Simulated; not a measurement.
Results of a calculation; reference values are marked as such.
Ac6+, 83 electrons, occupied as [Hg] 6p3.

Level of theory: Dirac Kohn-Sham, LB94 model potential, spin-unpolarised, spherical densities, finite nucleus; open shells fill j = l - 1/2 first; Fermi nuclear charge, rms radius 5.6697 fm (a radial shooting solver on a logarithmic mesh with Libxc functionals).

Energy parts (eV):
kinetic: 845676.39
electron-nucleus: -1793302.13
Hartree: 258719.02
(The LB94 potential has no energy functional, so no total or exchange-correlation energy is given.)

Orbitals (lengths in bohr, moments of r in powers of bohr; <r^-3> diverges for s and p1/2; r(max) is where P^2 peaks):
| orbital | occ. | eigenvalue (eV) | r(max) | <r> | <r^-3> | small-component weight |
|---|---|---|---|---|---|---|
| 1s1/2 | 2 | -107156.7 | 0.008611 | 0.01432 | - | 1.18e-01 |
| 2s1/2 | 2 | -19841.04 | 0.05099 | 0.05936 | - | 2.76e-02 |
| 2p1/2 | 2 | -19144.50 | 0.03663 | 0.04821 | - | 2.79e-02 |
| 2p3/2 | 4 | -15871.17 | 0.04522 | 0.05804 | 31510 | 2.38e-02 |
| 3s1/2 | 2 | -5008.113 | 0.1438 | 0.1544 | - | 9.43e-03 |
| 3p1/2 | 2 | -4684.643 | 0.1332 | 0.1452 | - | 9.41e-03 |
| 3p3/2 | 4 | -3937.978 | 0.1503 | 0.1629 | 7697 | 8.24e-03 |
| 3d3/2 | 4 | -3408.897 | 0.1159 | 0.1407 | 1367 | 8.14e-03 |
| 3d5/2 | 6 | -3254.622 | 0.1205 | 0.1460 | 1071 | 7.84e-03 |
| 4s1/2 | 2 | -1298.040 | 0.3211 | 0.3378 | - | 3.35e-03 |
| 4p1/2 | 2 | -1153.037 | 0.3171 | 0.3365 | - | 3.27e-03 |
| 4p3/2 | 4 | -962.9790 | 0.3510 | 0.3724 | 1971 | 2.81e-03 |
| 4d3/2 | 4 | -726.8753 | 0.3396 | 0.3708 | 327.1 | 2.61e-03 |
| 4d5/2 | 6 | -691.5350 | 0.3495 | 0.3817 | 249.3 | 2.50e-03 |
| 4f5/2 | 6 | -382.4488 | 0.2996 | 0.3748 | 60.38 | 2.17e-03 |
| 4f7/2 | 8 | -373.4649 | 0.3041 | 0.3803 | 56.72 | 2.12e-03 |
| 5s1/2 | 2 | -334.2449 | 0.6721 | 0.7113 | - | 1.06e-03 |
| 5p1/2 | 2 | -279.2334 | 0.6940 | 0.7432 | - | 9.69e-04 |
| 5p3/2 | 4 | -235.4522 | 0.7679 | 0.8242 | 449.3 | 8.07e-04 |
| 5d3/2 | 4 | -154.6262 | 0.8414 | 0.9344 | 60.12 | 6.26e-04 |
| 5d5/2 | 6 | -148.2470 | 0.8661 | 0.9627 | 45.13 | 5.92e-04 |
| 6s1/2 | 2 | -107.5125 | 1.424 | 1.518 | - | 2.82e-04 |
| 6p1/2 | 2 | -90.5791 | 1.543 | 1.658 | - | 2.39e-04 |
| 6p3/2 | 1 | -81.6667 | 1.707 | 1.822 | 92.46 | 2.02e-04 |

The highest occupied level is 6p3/2 at -81.667 eV. For comparison, the ionisation energy in NIST's Atomic Spectra Database is 79 eV (theoretical). In exact Kohn-Sham theory the highest level is minus the ionisation energy, but local and semilocal functionals leave it too shallow, through self-interaction and a potential that decays too fast; potentials with the right tail come closer.

Beside tabulated values, note that spin-unpolarised runs miss the spin-polarisation part of the exchange energy of open shells.

Time and hardware: the calculation behind this took 0.18 s (wall time) on one thread (processor not recorded).
